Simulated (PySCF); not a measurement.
PySCF was given this input:
```python
from pyscf import gto, scf, dft

mol = gto.Mole()
mol.atom = '''
    C    -1.098627    0.003037   -0.023013
    Cl    0.576869   -0.001595    0.012084
    H    -1.604785    0.945302   -0.039270
    H    -1.610222   -0.936413   -0.028077
'''
mol.basis = 'def2-sv(p)'
mol.charge = 0
mol.spin = 1
mol.verbose = 4
mol.build()

mf = dft.UKS(mol)
mf.xc = 'mn15'
mf.kernel()
```

### Question
What does this run give for the <S^2>, dipole moment, number of basis functions, Mulliken (on the basis functions themselves) charges in atom order, nuclear repulsion energy, HOMO energy?

### Answer

<S^2>: 0.754
dipole moment: 0.96 D
number of basis functions: 36
Mulliken (on the basis functions themselves) charges in atom order: C1 -0.23, Cl2 -0.07, H3 0.15, H4 0.15
nuclear repulsion energy: 45.9886 Eh
HOMO energy: -6.50 eV

These values belong to the state on which the SCF converged, which isn't shown to be the lowest.
